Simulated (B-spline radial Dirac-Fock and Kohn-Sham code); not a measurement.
## Photoelectron lines of Fr⁷⁺ at 728 eV

System: the Fr⁷⁺ ion, configuration [Xe] 4f14 5d10 6s2.

The computed values come from an atomic code on a B-spline grid: a relativistic central-field model (Hartree-Slater potential of the initial state, Latter tail, multipole expansion of the photon field, Dirac-Fock thresholds). The asymmetry parameter β is from the dipole term alone. Kinetic energies are from the vacuum level.

```csv
subshell,electrons,binding (eV),kinetic (eV),σ (kb),β
4d3/2,4,696.5,31.53,222,-0.44
4d5/2,6,665.2,62.78,382,-0.33
4f5/2,6,351.8,376.2,1130,0.58
4f7/2,8,344.4,383.6,?,?
5s,2,328.4,399.6,24.5,1.61
5p1/2,2,271.9,456.1,18.1,0.80
5p3/2,4,236.0,492.0,69.3,0.92
5d3/2,4,151.2,576.8,60.7,0.56
5d5/2,6,146.1,581.9,94.9,0.88
6s,2,105.7,622.3,6.36,1.68
```

Q: What are σ and β for 4f7/2?

A: σ = 1480 kb, the largest of all subshells and 42 % of the total, and β = 0.61.

Run: 5.7 s of CPU time on 1 thread of Neoverse-V1 (shared host), peak memory 0.40 GiB.
